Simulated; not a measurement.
Fractional charge and spin in the 7p shell of livermorium: the spin-up occupation runs from 1 to 2 and the spin-down occupation from 1 to 2; the fullest corner is Lv, [Rn] 5f14 6d10 7s2 7p(up 2, down 2). Method: scalar-relativistic Kohn-Sham, PBE, spin-polarised, spherical densities, finite nucleus; Fermi nuclear charge, rms radius of each element as measured or else 0.836 A^(1/3) + 0.57 fm; computed with a radial shooting solver on a logarithmic mesh with Libxc functionals. Energy (eV) minus the two flat planes that join the four corners (they meet along the diagonal where the two added fractions sum to one electron); zero is where a piecewise linear energy would lie.

\begin{tabular}{lrrrrr}
down \ up & 1 & 1.25 & 1.5 & 1.75 & 2 \\ \hline
1 & 0.000 & -0.690 & -0.915 & -0.682 & 0.000 \\
1.25 & -0.690 & -0.871 & -0.598 & 0.121 & -0.615 \\
1.5 & -0.915 & -0.598 & 0.161 & -0.537 & -0.812 \\
1.75 & -0.682 & 0.121 & -0.537 & -0.774 & -0.602 \\
2 & 0.000 & -0.615 & -0.812 & -0.602 & 0.000 \\
\end{tabular}

Corners above the fullest one (they belong to Lv+ and the next ion): (up 2, down 1) 8.375 eV, (up 1, down 2) 8.375 eV, (up 1, down 1) 24.317 eV. With half an added electron in each spin the energy lies 0.161 eV from the planes, and with half an added electron in spin up alone -0.915 eV. The planes are only a guide here: the flat-plane condition holds for ground states with one frontier orbital, while this shell is degenerate and averaged over m.

Time and hardware: 15 timed runs behind this needed 0.33 to 0.47 s of wall time each (median 0.45 s), on one thread (processor not recorded).
